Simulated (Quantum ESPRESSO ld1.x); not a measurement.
The protactinium ion Pa2+, 89 electrons, occupied as [Rn] 5f2 6d1 (the NIST ground configuration). All-electron calculation, Dirac Kohn-Sham, PW91, spin-unpolarised, spherical densities, point nucleus; open shells are shared between the two j in proportion to 2j + 1. Program: ld1.x of Quantum ESPRESSO 7.5.

Normalised radial functions P(r) = r R(r) (large component), r in bohr:

| r | 6d3/2 |
|---|---|
| 0.00144 | 0.0000 |
| 0.001984 | 0.0001 |
| 0.002732 | 0.0002 |
| 0.003762 | 0.0004 |
| 0.00518 | 0.0008 |
| 0.007191 | 0.0017 |
| 0.009904 | 0.0037 |
| 0.01364 | 0.0077 |
| 0.01878 | 0.0159 |
| 0.02587 | 0.0311 |
| 0.03562 | 0.0569 |
| 0.04905 | 0.0935 |
| 0.06755 | 0.1304 |
| 0.09303 | 0.1379 |
| 0.1281 | 0.0750 |
| 0.1764 | -0.0639 |
| 0.243 | -0.1882 |
| 0.3346 | -0.1466 |
| 0.4608 | 0.0877 |
| 0.6345 | 0.3000 |
| 0.8738 | 0.2241 |
| 1.213 | -0.1507 |
| 1.671 | -0.5315 |
| 2.301 | -0.6779 |
| 3.168 | -0.5522 |
| 4.363 | -0.3047 |
| 6.008 | -0.1075 |
| 8.274 | -0.0182 |
| 11.39 | -0.0013 |

6d3/2: eigenvalue -14.408 eV, 3 radial nodes at r = 0.154, 0.416, 1.08 bohr, <r> = 2.75 bohr, 90 % of the charge inside 4.12 bohr.

The run behind this needed 0.93 s of wall time on one thread (processor not recorded).
